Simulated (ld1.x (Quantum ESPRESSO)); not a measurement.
**Pseudopotential generation for astatine (At): RRKJ, PBE, non-relativistic.**

* Element: At
* Generator: ld1.x (Quantum ESPRESSO) 7.5
* Type: norm-conserving RRKJ (Kleinman–Bylander form)
* Functional: PBE
* Relativity: non-relativistic
* Frozen core: [Xe] 4f14
* Valence charge: 17
* Reference configuration: 5d10 6s2 6p5
* Partial waves: 6s (bound): rc 1.65 bohr; 6p (bound): rc 1.65 bohr; 5d (bound): rc 1.60 bohr; 5f channel at 0.05 Ry: rc 1.25 bohr
* Local potential: the f channel
* Core correction: none

All-electron outer shells of the reference configuration (PBE, non-relativistic, ld1.x):

| shell | level (eV) | outermost node (bohr) | outermost maximum (bohr) |
| --- | --- | --- | --- |
| 5s | -148.47 | 0.48 | 0.82 |
| 5p | -109.59 | 0.48 | 0.86 |
| 5d | -44.65 | 0.49 | 0.96 |
| 6s | -15.01 | 1.04 | 1.93 |
| 6p | -6.80 | 1.12 | 2.24 |

(1) Does the generator finish with these settings?

Results:

(1) No. ld1.x (Quantum ESPRESSO) 7.5 stopped with "compute_chi: n is too large": the Bessel-function wave could not be built (negative determinant in compute_phi), and the routine for χ then failed on it.

The calculation behind this lasted 0.57 s of wall time on one thread (processor not recorded).
